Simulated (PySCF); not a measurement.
## Ionisation energy of Cm(77+) by level of theory

Cm(77+) [Ar] 3d1 [3d3/2^1, M_J = 3/2] → Cm(78+) [Ar], as a difference of total energies. All numbers are calculated (PySCF 2.14, the two-component X2C-1e Hamiltonian, in an even-tempered Gaussian basis (15 s from 31 bohr⁻², ratio 2.8; 13 p from 40 bohr⁻², ratio 2.8; 8 d from 40 bohr⁻², ratio 2.8; 3 f from 120 bohr⁻², ratio 3)). Correlated levels: [Ne] frozen; the 72 highest virtual spinors dropped. "Screened" scales the spin-orbit matrix elements by Boettger's factors to mimic the two-electron term; Breit and QED terms are absent.

```
                    method  ionisation energy (eV)
           GHF (spin-free)                 10067.9
          GMP2 (spin-free)                 10067.5
 GHF (screened spin-orbit)                 10223.4
GMP2 (screened spin-orbit)                 10223.1
```

Breit and QED terms and the two-electron picture change are absent.

The spin-free rows lack the spin-orbit shift.

For comparison: 10220 ± 120 eV (theoretical estimate listed by NIST; NIST Atomic Spectra Database, ionization energies).
